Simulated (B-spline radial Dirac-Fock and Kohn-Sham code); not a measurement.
Binding energies of Fr⁷¹⁺

System: Fr⁷¹⁺, configuration [Ne] 3s2 3p4; nuclear rms radius 5.6951 fm (A = 223).

Level of theory: ΔSCF Dirac-Fock with Breit, self-energy and vacuum polarisation, finite nucleus, configuration average; a radial finite-basis atomic code. Correlation and solid-state effects are left out. Energies are counted from the vacuum level. Subshells whose hole state is unreliable or did not converge are left out.

All terms are in eV, carry their sign (relaxation lowers the binding energy) and add up to the binding energy; ⟨r⟩ is the mean radius of the orbital in the initial state.

```
subshell  −ε (Koopmans)  relaxation    Breit      QED  binding energy  ⟨r⟩ (bohr)
       K       108077.4      -35.85  -393.33  -210.63        107437.5       0.015
      L1        24771.9       -7.29   -47.26   -34.52         24682.8       0.061
      L2        24097.2       -9.99   -76.37    -2.14         24008.7       0.050
      M1         9854.4       -0.84   -11.53    -9.38          9832.6       0.150
    M2,3         9077.9       -0.90   -12.84    -1.37          9062.8       0.154
```

For the deepest level, K (1s), the Breit terms make up -0.366 % of the binding energy, QED -0.196 % and orbital relaxation -0.033 %.

Going to the tabulated ground configuration of the next ion removes an electron from M2,3 (3p), computed at 9062.8 eV. NIST lists 8800 ± 60 eV as the ionisation energy of this species (theoretical), -262.82 eV from the computed value. Where a p, d or f shell is open in either ion the computed value averages over both j values and all terms, while the table refers to the lowest levels; that difference holds spin-orbit splitting (largest in heavy or highly charged ions), term energies where several electrons share open shells, and correlation, and it can reach 10 % or more.
